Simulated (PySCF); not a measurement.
ClF2GaH3N, neutral, multiplicity 1. Atoms are numbered in the order given.

```xyz
8

Ga     0.1969     0.1916     0.0000
F      0.7692     0.9360     1.4865
F      0.7692     0.9360    -1.4865
Cl    -0.1126    -1.9357     0.0000
N     -1.7073     0.9686     0.0000
H     -2.4187     0.2364     0.0000
H     -1.8332     1.5508    -0.8300
H     -1.8332     1.5508     0.8300
```
Charge 0, spin multiplicity 1.

Geometry optimised at PBE0-D3(BJ)/def2-SVP. The structure was generated by enumeration; whether it is a known compound was not checked.

Level of theory: KT2/pcSseg-1 (PySCF).

GIAO shieldings, no solvent; atoms alike by connectivity are averaged. δ = σ(ref) − σ: ¹⁹F against CFCl3 (σ = 127.1 ppm); ³⁵Cl against HCl (σ = 945.4 ppm); ¹⁵N against NH3 (σ = 266.2 ppm); ¹H against TMS (σ = 31.47 ppm), references at their B3LYP-D3(BJ)/def2-TZVP geometries, non-relativistic (without spin–orbit terms, shifts of atoms bonded to Cl or Br come out too high).

**Question.** Estimate the chemical shifts. (An estimate is asked for; the answer gives what the named calculation found.)

**Answer.** 
```
nucleus       atoms  count  δ (ppm)
-------  ----------  -----  -------
¹⁹F          F2, F3      2   -204.1
³⁵Cl            Cl4      1    -26.4
¹⁵N              N5      1     42.3
¹H       H6, H7, H8      3     2.38
```
